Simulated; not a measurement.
Input (SVWN5/def2-TZVPD):

Input:
```yaml
crystal:
  periodic: [false, false, false]
  atoms:
    - {symbol: N, position_ang: [-1.07507719, 0.23822819, 0.43303185]}
    - {symbol: C, position_ang: [0.23242619, 0.27986572, -0.02358309]}
    - {symbol: O, position_ang: [0.90154781, -0.66954360, -0.33390847]}
    - {symbol: H, position_ang: [-1.71882519, 0.69123646, -0.22418744]}
    - {symbol: H, position_ang: [0.63742601, 1.31832075, 0.00573087]}
basis:
  gaussian:
    orbitals: def2-TZVPD
hamiltonian:
  xc: {name: SVWN5}
magnetization: {spin_polarized: true, initial_magnetization: 1}
output: {forces: true}
```

Output:

```
Functional definition: SVWN5
integrals: 0.03 GiB planned
639 factors; their error is unknown
mean field: 0.41 GiB planned
mean field evaluation 1: about -4563.8688 eV, gradient 4.0e1 eV
mean field evaluation 2: about -4531.0644 eV, gradient 9.2e1 eV
mean field evaluation 4: about -4569.4831 eV, gradient 7.3e0 eV
mean field evaluation 8: about -4569.7322 eV, gradient 2.0e-1 eV
mean field evaluation 16: about -4569.7171 eV, gradient 4.4e-4 eV
mean field evaluation 32: about -4569.0713 eV, gradient 3.3e0 eV
mean field -4569.71714025 eV, -167.9340074386 hartree, gradient 2.7e-5 eV, S^2 0.753043; 3 other end points of the search recorded, 0 dependent functions left out
the calculation of the forces begins
reference -4569.71718182 eV, -167.9340089662 hartree; 12, 11 occupied and 120, 121 virtual orbitals, 639 factors
Total energy: -4569.71718182 eV, -167.9340089662 hartree
Atom 0 at    -1.075077     0.238228     0.433032 Å, force     1.096010     0.024873    -0.049537 eV/Å
Atom 1 at     0.232426     0.279866    -0.023583 Å, force    -1.185082    -0.661027     0.285746 eV/Å
Atom 2 at     0.901548    -0.669544    -0.333908 Å, force     0.308890    -0.103471    -0.058086 eV/Å
Atom 3 at    -1.718825     0.691236    -0.224187 Å, force    -0.321891     0.238985    -0.220009 eV/Å
Atom 4 at     0.637426     1.318321     0.005731 Å, force     0.102073     0.500640     0.041886 eV/Å
Dipole moment:    -0.320872     0.539243    -0.127169 e Å
```

It need not be the lowest isomer of its formula.
